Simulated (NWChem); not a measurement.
```
                 SMILES   formula  geometry optimised at
-  --------------------  --------  ---------------------
A                [TeH]I      HTeI          PBE0/def2-SVP
B        [OH][SnH2][OH]    SnH4O2          PBE0/def2-SVP
C   [OH][SnH]([OH])[Br]  SnH3O2Br          PBE0/def2-SVP
D  [SnH]([OH])([OH])[F]   SnH3O2F          PBE0/def2-SVP
```

### Question
Rank by static isotropic polarisability, lowest first, as NWChem gives it at B3LYP/def2-SVPD; def2 core potentials past Kr. Flexible species stand in one conformer each, which need not be the lowest.

### Answer
D (46.2 bohr³), B (49.2 bohr³), C (70.6 bohr³), A (79.5 bohr³)
